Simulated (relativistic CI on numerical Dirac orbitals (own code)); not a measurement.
Computed by Dirac-Coulomb-Breit CI, separate exchange-only KLI orbitals for each configuration, a model potential for QED, unscaled Slater integrals (own radial code, finite nucleus).

CI space (outside the closed core 1s2): 2s²2p⁵, 2s2p⁶, 2s²2p⁴3s, 2s²2p⁴3p, 2s²2p⁴3d, 2p⁶3s, 2s2p⁵3s, 2p⁶3p, 2s²2p⁴4s, 2p⁶3d, 2s²2p⁴4p, 2s²2p³3s², 2s2p⁵3p, 2s²2p⁴4d, 2s²2p⁴4f, 2s²2p³3s3p, 2s2p⁵3d, 2s²2p⁴5s, 2s²2p³3s3d, 2s²2p⁴5p, 2s²2p³3p², 2s²2p⁴5d, 2s²2p⁴5f, 2s²2p⁴5g, 2s²2p³3p3d, 2s²2p³3d², 2s2p⁴3s², 2s2p⁵4s, 2s2p⁴3s3p, 2s2p⁵4p, 2s2p⁵4d, 2s2p⁵4f, 2s2p⁴3s3d, 2s2p⁴3p², 2s2p⁴3p3d, 2s2p⁵5s. Levels of other configurations are missing.

At this charge energies of transitions that change n are usually good to better than 1 %, and those within a shell (Δn = 0) to a few per cent.

Outline of the computed level scheme of Mc CVII. Lowest level of each configuration: 2s²2p⁵ ²P°3/2 at 0.0 eV; 2s2p⁶ ²S1/2 at 13740.9 eV; 2s²2p⁴3s ⁴P5/2 at 19202.4 eV; 2s²2p⁴3p ²D°5/2 at 19454.4 eV; 2s²2p⁴3d ²F7/2 at 23396.9 eV; 2s²2p⁴4s ⁴P5/2 at 29794.6 eV; 2s²2p⁴4p ²D°5/2 at 29893.8 eV; 2s²2p⁴4d ²F7/2 at 31493.7 eV.

Some strong electric-dipole decays among the lowest 45 levels: 2s²2p⁴3d ²P3/2 → 2s²2p⁵ ²P°3/2 (1.2e+16 s⁻¹); 2s²2p⁴3d ²D5/2 → 2s²2p⁵ ²P°3/2 (1.1e+16 s⁻¹); 2s²2p⁴3d ²D5/2 → 2s²2p⁵ ²P°3/2 (5.4e+15 s⁻¹); 2s²2p⁴3d ²P1/2 → 2s²2p⁵ ²P°3/2 (4.6e+15 s⁻¹); 2s²2p⁴4d ²D5/2 → 2s²2p⁵ ²P°3/2 (4.2e+15 s⁻¹); 2s²2p⁴3d ⁴P1/2 → 2s²2p⁵ ²P°3/2 (2.8e+15 s⁻¹); 2s2p⁶ ²S1/2 → 2s²2p⁵ ²P°3/2 (2.7e+15 s⁻¹); 2s²2p⁴3s ²P3/2 → 2s²2p⁵ ²P°3/2 (2.5e+15 s⁻¹).

LS names give the leading component of a level, which can be under half, so a name can repeat, a term be missing and a line seem to break the LS rules.

The run behind this took 3.2 s of wall time on one thread (processor not recorded).
